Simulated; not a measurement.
Kinetic energies: the exact non-interacting value of the Kohn-Sham orbitals and orbital-free approximations, in hartree. Species: F2+ [He] 2s2 2p3; Ag+ [Kr] 4d10; He+ 1s1; Ga+ [Ar] 3d10 4s2. Calculated with a radial shooting solver on a logarithmic mesh with Libxc functionals: non-relativistic Kohn-Sham, exchange-only PBE, spin-polarised, spherical densities, point nucleus. Every spin shell is full or empty, so the densities are truly spherical. Functionals are evaluated on that one density, not self-consistently.

exact: F2+ 97.5313; Ag+ 5196.86; He+ 1.98771; Ga+ 1922.92
Thomas-Fermi: F2+ 88.986; Ag+ 4916.8; He+ 1.8151; Ga+ 1802.5
von Weizsacker: F2+ 75.009; Ag+ 2204.0; He+ 1.9877; Ga+ 938.59
TF + vW/5: F2+ 103.99; Ag+ 5357.6; He+ 2.2127; Ga+ 1990.2
LC94: F2+ 97.656; Ag+ 5200.6; He+ 2.0267; Ga+ 1921.4
revAPBEK: F2+ 98.304; Ag+ 5213.2; He+ 2.0417; Ga+ 1927.7
Perdew 92: F2+ 97.336; Ag+ 5162.2; He+ 2.0364; Ga+ 1907.0
Thakkar: F2+ 97.673; Ag+ 5168.5; He+ 2.0310; Ga+ 1912.6
LKT: F2+ 138.69; Ag+ 6218.1; He+ 3.2225; Ga+ 2366.4
Ernzerhof: F2+ 98.636; Ag+ 5176.7; He+ 2.1111; Ga+ 1914.0

Timing: 4 timed runs behind this took 0.05 to 0.22 s of wall time each, on one thread (processor not recorded).
